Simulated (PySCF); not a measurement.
Species: myrtenal, C10H14O.
Cartesian coordinates in Å at the PBE0-D3(BJ)/def2-SVP level; atoms count from 1:
```
atom  x, y, z in Å
C1    -1.293    1.151    0.829
C2    -0.976    0.023   -0.138
C3    -2.216   -0.251   -0.984
C4    -0.342   -1.295    0.415
C5     0.696   -0.997    1.501
C6     1.643    0.067    1.039
C7     1.455    0.626   -0.173
C8     2.321    1.711   -0.645
O9     2.185    2.289   -1.697
C10    0.320    0.112   -1.015
C11    0.380   -1.432   -0.943
H12   -0.440    1.434    1.459
H13   -2.126    0.864    1.491
H14   -1.605    2.051    0.275
H15   -2.517    0.660   -1.525
H16   -2.067   -1.044   -1.729
H17   -3.059   -0.551   -0.341
H18   -1.033   -2.094    0.729
H19    0.211   -0.679    2.442
H20    1.257   -1.915    1.758
H21    2.459    0.395    1.692
H22    3.147    1.985    0.063
H23    0.274    0.623   -1.987
H24   -0.236   -1.925   -1.704
H25    1.382   -1.887   -0.942
```

All values: PBE0/pcSseg-1 (PySCF, non-relativistic), on one gas-phase PBE0-D3(BJ)/def2-SVP geometry that isn't relaxed in the solvent. The solvent is an IEF-PCM continuum (cavity from Bondi-type radii × 1.2). Only the electrostatic response of the medium enters.

```json
{"run": "gas", "E − E(gas) (kcal/mol)": "0.00", "HOMO (eV)": "-7.30", "HOMO–LUMO gap (eV)": "5.73", "dipole (D)": "3.67"}
{"run": "P", "E − E(gas) (kcal/mol)": "-3.86", "HOMO (eV)": "-7.22", "HOMO–LUMO gap (eV)": "5.67", "dipole (D)": "4.66"}
{"run": "Q", "E − E(gas) (kcal/mol)": "-4.64", "HOMO (eV)": "-7.20", "HOMO–LUMO gap (eV)": "5.65", "dipole (D)": "4.88"}
```

The runs were made in chloroform and dichloromethane. Which run belongs to which solvent?

P = chloroform, Q = dichloromethane. The dielectric constants are 4.711 (chloroform), 8.93 (dichloromethane), and the energy falls further as ε rises. In this model the ground state sees the solvent through ε alone.

How constant is the ratio of the lowering to (ε − 1)/(2ε + 1)?

```
        solvent  (ε − 1)/(2ε + 1)  E − E(gas) (kcal/mol)  ratio (kcal/mol)  polarisation term (kcal/mol)
     chloroform             0.356                  -3.86             -10.8                         -4.52
dichloromethane             0.420                  -4.64             -11.0                         -5.62
```

The ratio changes by +1.8 % in size from chloroform to dichloromethane. The polarisation term is half the interaction of the solute with the induced surface charges.

Timing: 3 timed runs behind this (PBE0/pcSseg-1 NMR shielding; inputs of 25 atoms) needed 64 to 73 s of wall time each, on one thread of Intel Xeon Platinum 8488C. The hosts were shared with other jobs.
